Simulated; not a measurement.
Species: the bohrium ion Bh4+. Configuration: [Rn] 5f14 6d3 (the NIST ground configuration).

All-electron calculation, scalar-relativistic Kohn-Sham, PBE, spin-polarised, spherical densities, finite nucleus; open shells are filled with parallel spins first (spin-orbit coupling, left out, can overturn this in heavy ions); Fermi nuclear charge, rms radius 5.97 fm (estimated from 0.836 A^(1/3) + 0.57 fm). Program: a radial shooting solver on a logarithmic mesh with Libxc functionals.

Energy parts (eV):
part                       energy
total                 -1128634.04
kinetic                1439456.65
electron-nucleus      -2954979.14
Hartree                 403867.07
exchange-correlation    -16978.61

Orbitals (lengths in bohr, moments of r in powers of bohr; r(max) is where P^2 peaks):
orbital  occ.  eigenvalue (eV)    r(max)      <r>
1s down     1        -169906.3  0.005940  0.01069
1s up       1        -169906.3  0.005940  0.01069
2s up       1        -33859.00   0.03748  0.04483
2s down     1        -33858.90   0.03748  0.04483
2p up       3        -26252.98   0.03389  0.04412
2p down     3        -26252.89   0.03389  0.04412
3s up       1        -8981.982    0.1077   0.1165
3s down     1        -8981.955    0.1077   0.1165
3p up       3        -6937.270    0.1147   0.1247
3p down     3        -6937.242    0.1147   0.1247
3d up       5        -5570.457   0.09467   0.1146
3d down     5        -5570.398   0.09467   0.1146
4s up       1        -2522.494    0.2386   0.2489
4s down     1        -2522.423    0.2386   0.2489
4p up       3        -1859.348    0.2632   0.2757
4p down     3        -1859.284    0.2632   0.2757
4d up       5        -1338.533    0.2657   0.2847
4d down     5        -1338.456    0.2657   0.2846
4f up       7        -836.4976    0.2251   0.2720
4f down     7        -836.4252    0.2251   0.2720
5s up       1        -649.8970    0.4790   0.4966
5s down     1        -649.7189    0.4790   0.4966
5p up       3        -432.5790    0.5430   0.5696
5p down     3        -432.4296    0.5431   0.5696
5d up       5        -247.6597    0.6001   0.6490
5d down     5        -247.5150    0.6002   0.6487
6s up       1        -139.6474    0.9755    1.051
6s down     1        -138.7445    0.9731    1.046
6p up       3         -85.6445     1.187    1.312
6p down     3         -83.8824     1.179    1.302
5f up       7         -78.2687    0.6857   0.8287
5f down     7         -77.8436    0.6853   0.8232
6d up       3         -43.2488     1.569    1.814
6d down     0         -40.8368     1.556    1.815

The highest occupied level is 6d up at -43.249 eV. The electron density at the nucleus is 2.567e+07 e/bohr^3 (large components only).

Cost: the run behind this took 0.41 s on one thread (processor not recorded).
